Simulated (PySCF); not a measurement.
# Where the electron goes

Compound: AlMe2(guanMe), C7H18AlN3.
Cartesian coordinates in Å at the PBE0-D3(BJ)/def2-SVP level; atoms count from 1:
```
atom  x, y, z in Å
Al1    1.5262    0.0032    1.0742
C2     1.3497    0.1688    3.0284
H3     0.3005    0.2958    3.3439
H4     1.9186    1.0276    3.4253
H5     1.7383   -0.7251    3.5468
C6     3.3062   -0.1635    0.2483
H7     3.2478   -0.2989   -0.8447
H8     3.8666   -1.0235    0.6554
H9     3.9307    0.7279    0.4321
N10    0.2137    1.1071    0.1366
C11   -0.4535    2.3625    0.3471
C12   -0.4075   -0.0003   -0.2832
N13   -1.5281   -0.0028   -1.0680
C14   -1.7570    1.0161   -2.0608
C15   -2.5331   -1.0273   -0.9413
N16    0.2020   -1.1054    0.1605
C17    0.1778   -2.3630   -0.5348
H18   -1.5464    2.2449    0.4474
H19   -0.2699    3.0920   -0.4624
H20   -0.0862    2.8215    1.2783
H21   -0.8525    1.6226   -2.1862
H22   -1.9875    0.5462   -3.0328
H23   -2.5978    1.6842   -1.8009
H24   -2.3471   -1.6201   -0.0381
H25   -2.5633   -1.7080   -1.8111
H26   -3.5294   -0.5624   -0.8416
H27    1.1759   -2.8261   -0.4901
H28   -0.5312   -3.0883   -0.0962
H29   -0.0828   -2.2478   -1.6015
```

Method: TDDFT CAM-B3LYP/def2-SVPD, vertical, gas phase, core orbitals frozen in the response in PySCF.

Kohn–Sham orbitals with the atoms that hold most of them (Löwdin shares over 4%, at most four atoms; ? is withheld):

| orbital | ε (eV) | atoms |
| --- | --- | --- |
| LUMO+2 | 1.48 | C12 13%, C17 10%, C11 10%, N10 8% |
| LUMO+1 | 1.30 | Al1 23%, C14 9%, C15 9%, H22 6% |
| LUMO | 0.76 | ? |
| HOMO | -7.68 | ? |
| HOMO-1 | -7.92 | C2 19%, C6 19%, N13 14%, Al1 12% |
| HOMO-2 | -8.58 | N13 29%, C6 10%, C2 10%, Al1 7% |
| HOMO-3 | -9.07 | C6 18%, C2 18%, Al1 15%, N10 11% |

**Question.** Give the leading atoms of the LUMO.

**Answer.** Al1 (bonded to 2 C and 2 N) 27%; C14 (bonded to N and 3 H) 8%; C15 (bonded to N and 3 H) 8%; C11 (bonded to N and 3 H) 4%. By element: aluminium 27%, carbon 20% or more.

**Question.** Give the leading atoms of the HOMO.

**Answer.** N10 (bonded to Al and 2 C) 33%; N16 (bonded to Al and 2 C) 33%; C12 (bonded to 3 N) 7%; C11 (bonded to N and 3 H) 6%. By element: nitrogen 67% or more, carbon 14% or more.

**Question.** The HOMO–LUMO gap is 8.44 eV. Where does the response calculation put the lowest singlet, and from which orbitals?

**Answer.** S1 is at 5.89 eV (f = 0.0015), 2.54 eV below the gap, made of HOMO→LUMO (89%). Without the coupling terms of the response equations the lowest excitation would equal the gap.

**Question.** Give energy, strength and leading configuration of S1 and S7, and follow the Löwdin shares of the leading atoms from the occupied to the empty orbital.

**Answer.** 
- S1 (5.89 eV, f 0.0015), HOMO→LUMO (89%): N10 33% → at most 5%, N16 33% → at most 5%, Al1 at most 7% → 27%, C14 at most 7% → 8%
- S7 (6.80 eV, f 0.0005), HOMO→LUMO+1 (90%): N10 33% → at most 6%, N16 33% → at most 6%, Al1 at most 7% → 23%, C14 at most 7% → 9%

Löwdin shares depend on the basis, the more so with diffuse functions.

One conformer stands for the species.

Cost: the TDDFT CAM-B3LYP/def2-SVPD run behind this (29 atoms in its input) needed 1.9 min of wall time on 2 threads of Intel Xeon 6975P-C, with a peak memory of 2.6 GiB. The host was shared with other jobs.
